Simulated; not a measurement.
The numbers below are computed, except where a source is named.
Cm I, configuration [Rn] 5f7 6d1 7s2. Code: a radial shooting solver on a logarithmic mesh with Libxc functionals. Model: Dirac Kohn-Sham, exchange-only PBE, spin-unpolarised, spherical densities, finite nucleus; open shells fill j = l - 1/2 first; Fermi nuclear charge, rms radius 5.8153 fm.

Unscreened Slater integrals over Kohn-Sham orbitals (cm^-1). Large and small components are both included. Empty in this configuration: 7p1/2.

F0(6d3/2,6d3/2): 62568
F2(6d3/2,6d3/2): 30684
F0(6d3/2,7s1/2): 54577
G2(6d3/2,7s1/2): 21670
F0(6d3/2,5f7/2): 81629
F2(6d3/2,5f7/2): 24370
G3(6d3/2,5f7/2): 10796
G5(6d3/2,5f7/2): 7940.3
F0(6d3/2,5f5/2): 82006
F2(6d3/2,5f5/2): 23737
G1(6d3/2,5f5/2): 14026
G3(6d3/2,5f5/2): 10041
F0(6d3/2,7p1/2): 41913
G1(6d3/2,7p1/2): 15099
F0(7s1/2,7s1/2): 50284
F0(7s1/2,5f7/2): 64258
G3(7s1/2,5f7/2): 3700.6
F0(7s1/2,5f5/2): 64440
G3(7s1/2,5f5/2): 3402.6
F0(7s1/2,7p1/2): 40251
G1(7s1/2,7p1/2): 23385
F0(5f7/2,5f7/2): 158900
F2(5f7/2,5f7/2): 77489
F4(5f7/2,5f7/2): 50147
F6(5f7/2,5f7/2): 36661
F0(5f7/2,5f5/2): 161510
F2(5f7/2,5f5/2): 78906
F4(5f7/2,5f5/2): 51115
G2(5f7/2,5f5/2): 78797
G4(5f7/2,5f5/2): 51059
G6(5f7/2,5f5/2): 37350
F0(5f7/2,7p1/2): 45888
G4(5f7/2,7p1/2): 1359.5
F0(5f5/2,5f5/2): 164220
F2(5f5/2,5f5/2): 80450
F4(5f5/2,5f5/2): 52184
F0(5f5/2,7p1/2): 45960
G2(5f5/2,7p1/2): 1446.3
F0(7p1/2,7p1/2): 34666

The calculation behind this took 0.25 s of wall time on one thread (processor not recorded).
